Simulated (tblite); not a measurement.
Compound: C4H12Si2.
Atom-mapped SMILES: `[CH3:1][SiH2:2][SiH2:3][CH:4]1[CH2:5][CH2:6]1` (hydrogens: H7, H8, H9 on C1; H10, H11 on Si2; H12, H13 on Si3; H14 on C4; H15, H16 on C5; H17, H18 on C6)

Computed with GFN2-xTB (tblite), gas phase: nudged elastic band of 9 images (0 to 8), spring 0.2 eV/Å², climbing image at the end, force threshold 0.05 eV/Å. The top image wasn't refined or checked by frequencies; at this threshold it can lie a kcal/mol or more above the true saddle point of the method.

The band describes a rotation about Si3–C4 (SiH2 silicon, sp3 carbon bound to silicon), followed by the dihedral Si2–Si3–C4–C5, from the optimised start (38°) to a second optimised geometry at 156°.

Question: Give the energy profile along the converged band.

Answer: 
| image | dihedral (°) | E (eV) | Si3–C4 (Å) | Si2···C5 (Å) | largest true force (eV/Å) |
| --- | --- | --- | --- | --- | --- |
| 0 | 38 | 0.000 | 1.888 | 3.79 | 0.01 |
| 1 | 53 | 0.014 | 1.889 | 3.93 | 0.03 |
| 2 | 68 | 0.039 | 1.891 | 4.09 | 0.05 |
| 3 | 83 | 0.051 | 1.892 | 4.26 | 0.04 |
| 4 | 97 | 0.045 | 1.892 | 4.41 | 0.03 |
| 5 | 112 | 0.035 | 1.891 | 4.56 | 0.03 |
| 6 | 126 | 0.027 | 1.890 | 4.69 | 0.03 |
| 7 | 141 | 0.022 | 1.888 | 4.80 | 0.02 |
| 8 | 156 | 0.020 | 1.887 | 4.85 | 0.01 |

Barriers of this band. The top is image 3 at 83°: 0.051 eV forward and 0.031 eV back; the end lies 0.020 eV above the start. The central bond is 0.004 Å longer at the top than at the start.

Question: What rate follows at 298 K for crossing this barrier forward?

Answer: Taking the electronic barrier for the free energy of activation (no zero-point or entropy terms, transmission 1), rate = (kT/h)·exp(−ΔE/kT) ≈ 8 × 10^11 s⁻¹, whose inverse is 1 × 10^-12 s. An error of 1 kcal/mol in the barrier changes this by a factor of 5, and the method and the loose band can each miss by that much or more. The barrier is only 2.0 kT, where transition-state theory is rough.

Question: How would the two end points share their population at 298 K, from these energies alone?

Answer: exp(−ΔE/kT) with ΔE = 0.020 eV gives 0.46 for the higher one (end) against 1 for the lower, without vibrational, rotational or degeneracy terms. GFN2-xTB can put conformers this close in the wrong order.

The cost below is that of the whole band run. Hardware: one thread, Arm Neoverse N1 (aarch64), shared host with 64 logical CPUs at a one-minute load of 59. Cost: 5.1 s wall, 0.18 GiB resident at most.
